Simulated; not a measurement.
Consider the substitution at a C–N bond: `C#CN(C)[SiH2]F` + `[NH2][SnH2][OH]` → `C#C[O][SnH2][NH2]` + `CN[SiH2]F`.

Program: an electronic-structure code. Geometries: PBE0-D4/def2-TZVP. ΔE: electronic, gas phase. CCSD(T)/CBS is the MP2 limit (def2-TZVPP, def2-QZVPP) plus CCSD(T) − MP2 in def2-TZVPP, frozen cores. Elements past krypton have def2 core potentials. For Sn outer-core shells are correlated without core-valence functions, which leaves a few kJ/mol of doubt a bond. Each species was taken in one conformer, which may not be the lowest.

| species | SCS-MP2/def2-QZVPP energy (Eh) |
| --- | --- |
| `C#CN(C)[SiH2]F` | -561.20479 |
| `[NH2][SnH2][OH]` | -346.63867 |
| `C#C[O][SnH2][NH2]` | -422.62061 |
| `CN[SiH2]F` | -485.21884 |

Task: Work out ΔE.

Result: ΔE = (-422.62061) + (-485.21884) − (-561.20479) − (-346.63867) = 0.00401 Eh = +0.11 eV. CCSD(T)/CBS gives +0.09 eV.

Largest T1 diagnostic among the species: 0.014.

In def2-TZVPP, CCSD(T) changes the Hartree–Fock value by +0.07 eV (the triples alone add −0.00 eV) and MP2 changes it by +0.11 eV.

Wall-clock times of runs on species here: CCSD(T)/def2-TZVPP single point (4 runs), 12 s to 4.9 min each. They ran on 2 to 4 threads of AMD EPYC 7R13 or Arm Neoverse V1, plus one NVIDIA H100 GPU for one of the runs. Shared hosts and GPUs; development build.
